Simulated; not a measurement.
cis-NiMe2(NCMe)2 (C6H12N2Ni), 21 atoms. Hardware: 4 threads of AMD EPYC 7R13 on a shared host.

Correlated methods freeze 13 core orbitals; core or outer-core shells of Ni are correlated, in sets that lack core-valence functions.

How many basis functions does each of these runs have, and roughly what does it cost? r2SCAN-D4/def2-TZVP, charge -1 doublet at the geometry of the charge 0 singlet, energy, from earlier orbitals; HF/STO-3G, charge 0 singlet, energy, from earlier orbitals; B2PLYP/def2-TZVP, charge 0 triplet, energy, from earlier orbitals; PBE-D4/def2-TZVP, charge -1 doublet at the geometry of the charge 0 singlet, energy, from earlier orbitals; MP2/def2-SVP, charge 0 triplet, energy, from earlier orbitals; r2SCAN-D4/def2-TZVP, charge 0 triplet, energy, from earlier orbitals; PBE0-D4/def2-SVP, charge 0 singlet, energy, from earlier orbitals; PBE0-D4/def2-TZVP, charge 1 doublet at the geometry of the charge 0 singlet, energy; PBE-D4/def2-SVP, charge 0 singlet, energy, from earlier orbitals; MP2/def2-SVP, charge 0 singlet, energy, from earlier orbitals; HF/STO-3G, charge 0 triplet, energy, from earlier orbitals; PBE-D4/def2-TZVP, charge 0 singlet, energy and forces, from earlier orbitals.

Other jobs shared the machine, so times can vary by a factor of up to 3. A dash marks memory too small to be measured apart from the calling script's.

| run | functions | fitting or Cholesky vectors | wall time | peak host memory (GiB) |
| --- | --- | --- | --- | --- |
| HF/STO-3G, charge 0 singlet, energy, from earlier orbitals | 70 | 901 | 1.4 s | – |
| PBE-D4/def2-SVP, charge 0 singlet, energy, from earlier orbitals | 203 | 2380 | 2.5 s | – |
| HF/STO-3G, charge 0 triplet, energy, from earlier orbitals | 70 | 885 | 3.5 s | – |
| PBE0-D4/def2-SVP, charge 0 singlet, energy, from earlier orbitals | 203 | 2438 | 4.2 s | 0.93 |
| MP2/def2-SVP, charge 0 singlet, energy, from earlier orbitals | 203 | 2125 | 5 s | – |
| PBE-D4/def2-TZVP, charge 0 singlet, energy and forces, from earlier orbitals | 365 | 2365 | 5.5 s | – |
| MP2/def2-SVP, charge 0 triplet, energy, from earlier orbitals | 203 | 2124 | 12 s | 0.87 |
| PBE-D4/def2-TZVP, charge -1 doublet at the geometry of the charge 0 singlet, energy, from earlier orbitals | 365 | 2365 | 14 s | 0.86 |
| r2SCAN-D4/def2-TZVP, charge 0 triplet, energy, from earlier orbitals | 365 | 2365 | 19 s | 0.94 |
| B2PLYP/def2-TZVP, charge 0 triplet, energy, from earlier orbitals | 365 | 2606 | 39 s | 1.9 |
| r2SCAN-D4/def2-TZVP, charge -1 doublet at the geometry of the charge 0 singlet, energy, from earlier orbitals | 365 | 2365 | 56 s | 2 |
| PBE0-D4/def2-TZVP, charge 1 doublet at the geometry of the charge 0 singlet, energy | 365 | 2456 | 60 s | 3.2 |
